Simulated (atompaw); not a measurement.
F: PAW (atompaw) pseudisation with LDA (PW92), scalar-relativistic reference atom.

```
Element                 : F (Z = 9)
Generator               : atompaw 4.2.0.5
Type                    : PAW
Functional              : LDA (PW92)
Relativity              : scalar-relativistic
Frozen core             : [He]
Valence charge          : 7
Reference configuration : 2s2 2p5
Partial waves           : 2s (bound): rc 1.60 bohr; 2s channel at 2.15 Ry: rc 1.60 bohr; 2p (bound): rc 1.60 bohr; 2p channel at 4.45 Ry: rc 1.60 bohr
Local potential         : bessel scheme, radius 1.10 bohr
Core correction         : smooth core density matched at 1.50 bohr
Augmentation charge     : sinc compensation charge, radius 1.30 bohr; PAW radius 1.60 bohr; waves and projectors: custom polynom vanderbiltortho
```

All-electron outer shells of the reference configuration (LDA (PW92), scalar-relativistic, ld1.x):

```
shell  level (eV)  outermost node (bohr)  outermost maximum (bohr)
   1s     -658.94                      –                      0.12
   2s      -29.65                   0.24                      0.77
   2p      -11.30                      –                      0.71
```

Question: Does the generator finish with these settings?

Answer: Yes, a potential is produced.

Question: Estimate the cutoffs (Ry, on a coarse ladder) from which the occupation-weighted sum of valence levels, in a spherical-Bessel basis at the reference potential, stays within 10 and 1 mRy of its value at 400 Ry.

Answer: 30 Ry and 50 Ry.

Question: What does a ghost test show?

Answer: No extra level below or beside the all-electron valence levels (s, p, d, f tested).

Question: Is the overlap operator S = 1 + Σ q|β⟩⟨β| positive definite (Bessel basis up to 400 Ry)?

Answer: Yes: its lowest eigenvalue is 0.92 (p channel).

Question: Which valence shell sets the plane-wave cutoff?

Answer: 2p: its level needs 30 Ry to come within 1 mRy, against 21 Ry for 2s.

The atompaw run behind this took 1.5 s of wall time on one thread (processor not recorded).
